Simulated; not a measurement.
**Ligand exchange: SiH3(GeH3) + Si3H8O → SiH2(GeH3)(SiH3) + SiH2(OH)(SiH3)**

Species: SiH3(GeH3), singlet; Si3H8O `[SiH3]O[SiH2][SiH3]`, singlet; SiH2(GeH3)(SiH3), singlet; SiH2(OH)(SiH3) (disilanol), singlet. The partners trade H for SiH3: Si–H and O–SiH3 bonds give way to Si–SiH3 and O–H.

Shapes, held fixed at every level: PBE0-D4/def2-TZVP. Flexible molecules stand in one conformer, not always the lowest. Programs: an electronic-structure code. Electronic energies: no zero-point or thermal term.

| level | kind | ΔE (kJ/mol) | less CCSD(T)/def2-TZVPP | core time (sum over the molecules) |
| --- | --- | --- | --- | --- |
| SPW92/def2-TZVPP | LDA | +73.3 | -23.8 | 12 s |
| r2SCAN-D4/def2-TZVPP | meta-GGA | +89.5 | -7.6 | 38 s |
| B3LYP-D4/def2-TZVPP | global hybrid | +99.2 | +2.1 | 42 s |
| PBE0-D4/def2-TZVPP | global hybrid | +79.6 | -17.5 | 27 s |
| wB97M-V/def2-TZVPP | range-separated hybrid | +99.8 | +2.7 | 99 s |
| B2PLYP/def2-TZVPP | double hybrid | +101.5 | +4.4 | 48 s |
| MP2/def2-TZVPP | perturbation theory | +102.9 | +5.8 | – |
| CCSD(T)/def2-TZVPP | coupled cluster or CI | +97.1 | 0.0 | 13 min |

The highest level, CCSD(T)/def2-TZVPP, gives ΔE = +97.1 kJ/mol; the levels span +73.3 to +102.9. The column of differences is taken from that level and isn't an error. No measured value is set beside it here. Relativity is left out for Ge. Outer-core shells of Ge are correlated in most correlated rows, in sets that cover them unevenly. Core time is wall time times threads, on shared x86 and Arm servers, and rough.

Run times: 31 timed runs behind this (inputs of 8 to 12 atoms) took 0.45 s to 1.8 min of wall time each (median 3.7 s), on 2 to 4 threads of AMD EPYC 7R13 or Arm Neoverse V2 (where recorded), plus one NVIDIA H100 GPU for one of the runs. Some hosts and some GPUs were shared, so the times are rough. The program was a development build.
